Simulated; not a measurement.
Program: an electronic-structure code. Geometries: PBE0-D4/def2-TZVP. ΔE: electronic, gas phase. CBS: MP2 limit from def2 TZ/QZ plus the TZ coupled-cluster correction, frozen cores. This one scheme is used for every species. Functionals use def2-TZVPP. Each species was taken in one conformer, which may not be the lowest.

Consider the ligand exchange at the Si–S bond: `C[SiH2]SP` + `CBS` → `CBS[SiH2]C` + `PS`.

`C[SiH2]SP`:

Z-matrix (Å, degrees):
```
C
Si 1 1.864
H 1 1.092 2 110.9
H 1 1.092 2 110.9 3 -120.6
H 1 1.093 2 110.0 3 119.7
S 2 2.141 1 108.9 3 60.3
H 2 1.488 1 111.4 3 180.0
H 2 1.488 1 111.4 3 -59.4
P 6 2.118 2 99.9 1 -179.8
H 9 1.423 6 99.1 2 -47.2
H 9 1.423 6 99.1 2 47.3
```

`CBS`:

Cartesian coordinates in Å:
```
C -0.008 -0.726 -0.828
B -0.220 0.390 0.238
S 0.963 0.591 1.555
H 0.028 -0.277 -1.827
H -0.880 -1.391 -0.841
H 0.888 -1.335 -0.691
H -1.162 1.125 0.201
H 0.390 1.624 2.194
```

`CBS[SiH2]C`:

```xyz
14

C     1.475   -2.238   -0.953
B     0.463   -1.123   -0.556
S     0.569    0.511   -1.280
Si   -1.074    1.469   -0.265
C    -0.709    1.699    1.547
H     2.234   -1.935   -1.675
H     0.928   -3.097   -1.360
H     1.976   -2.617   -0.054
H    -0.408   -1.345    0.239
H    -2.301    0.656   -0.462
H    -1.248    2.781   -0.940
H    -0.556    0.733    2.033
H    -1.542    2.205    2.042
H     0.192    2.301    1.686
```

`PS`:

Z-matrix (Å, degrees):
```
P
S 1 2.116
H 1 1.419 2 97.5
H 1 1.419 2 97.4 3 -94.1
H 2 1.342 1 94.4 3 -132.7
```

(1) Is it downhill or uphill in electronic energy at CCSD(T)/CBS, and by how much? (An estimate is asked.)

(2) What do these levels give: LDA (SPW92), revPBE-D4, BLYP-D4, PBE0-D4, r2SCAN0-D4, B2PLYP, PBE, LC-ωPBE, RPA@PBE/def2-TZVPP, MP2/def2-SVP, SCS-MP2/def2-TZVPP, HF/def2-QZVPP? (An estimate is asked.)

Largest T1 diagnostic among the species: 0.013.

Results:

(1) The calculation gave: Uphill: ΔE = +1.7 kcal/mol.

(2) Computed: LDA (SPW92) 2.2, revPBE-D4 2.1, BLYP-D4 2.0, PBE0-D4 1.9, r2SCAN0-D4 1.8, B2PLYP 1.7, PBE 1.8, LC-ωPBE 1.7, RPA@PBE/def2-TZVPP 1.4, MP2/def2-SVP 1.9, SCS-MP2/def2-TZVPP 1.6, HF/def2-QZVPP 1.3 kcal/mol.

Leaving LDA and LC-ωPBE aside and taking each functional with its dispersion term where it has one, the values, not all of them listed here, spread over 0.5 kcal/mol, from ωB97X-V to revPBE-D4.

Wall-clock times of runs on species here (5 to 14 atoms): revPBE-D4/def2-TZVPP single point (4 runs), 0.8 to 3.2 s each on 2 to 4 threads; CCSD(T)/def2-SVP single point (4 runs), 0.35 to 9.5 s each on 2 to 4 threads; PBE0-D4/def2-TZVPP single point (4 runs), 1.1 to 3.8 s each on 2 to 4 threads; wB97X-V/def2-TZVPP single point (4 runs), 3.1 to 9.5 s each on 2 to 4 threads; CCSD(T)/def2-QZVPP single point, 47 s on 2 threads; PBE0-D4/def2-TZVP vibrational analysis (4 runs), 20 s to 4.5 min each on 2 to 4 threads. They ran on Arm Neoverse V1 or Arm Neoverse V2 (where recorded). Some hosts were shared, and the program was a development build.
